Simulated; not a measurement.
`BCB(N)[SiH3]` + NH₃ → `BN` + `CB(N)[SiH3]` at 600 K and 1 bar (ligand exchange at a B–C bond).

Gas-phase electronic energies from the program, PBE0-D4/def2-TZVP geometries. CBS: MP2 limit from def2 TZ/QZ plus the TZ coupled-cluster correction, frozen cores. This one scheme is used for every species. One conformer a species, not always the lowest.

```tsv
species	CCSD(T)/CBS energy (Eh)	H − E (kJ/mol)	S (J/(mol·K))
`BCB(N)[SiH3]`	-436.86385	350.1	485.9
NH₃	-56.50880	112.4	219.5
`BN`	-81.93499	155.9	270.2
`CB(N)[SiH3]`	-411.48616	307.7	433.1
```

H − E and S are ideal-gas, rigid-rotor, harmonic terms from PBE0-D4/def2-TZVP, for one conformer and one mirror image of each species. 1 Eh = 2625.50 kJ/mol, R = 8.31446 J/(mol·K).

Task: By hand: ΔE, ΔH, ΔS and ΔG.

Result: ΔE = (-81.93499) + (-411.48616) − (-436.86385) − (-56.50880) = -0.04850 Eh = -127.3 kJ/mol. Δ(H − E) = 155.9 + 307.7 − 350.1 − 112.4 = 1.1, so ΔH = -126.2 kJ/mol. ΔS = 270.2 + 433.1 − 485.9 − 219.5 = -2.1 J/(mol·K). ΔG = -126.2 − 600 × (-2.1)/1000 = -124.9 kJ/mol.

Task: By hand: the equilibrium constant, and the temperature at which ΔG would vanish if ΔH and ΔS stayed fixed.

Result: log₁₀ K = −ΔG/(RT ln 10) = 10.9. ΔG = 0 at ΔH/ΔS = 60095 K, far beyond where these terms or the molecules hold.

The number of gas molecules stays the same, so ΔS is small and ΔH decides. A doubt of 5 kJ/mol in ΔE shifts log₁₀ K by 0.4 here. Other conformers and mirror images would add mixing entropy, several J/(mol·K) or more a flexible species. Modes under 60 cm⁻¹, often nearly free rotors, make the harmonic entropy too high. These are equilibria of isolated gas molecules and say nothing of rates. Largest T1 diagnostic: 0.013 (customary marks: 0.02 for closed shells, 0.045 for open ones).

Wall times of runs on species here (4 to 14 atoms): PBE0-D4/def2-TZVP relaxation (4 runs), 2.4 to 70 s each; PBE0-D4/def2-TZVP vibrational analysis (4 runs), 7.5 s to 3.9 min each. They ran on 2 to 4 threads of various AMD EPYC, Arm Neoverse and Intel Xeon processors (where recorded). Some hosts were shared with other jobs. The program was a development build.
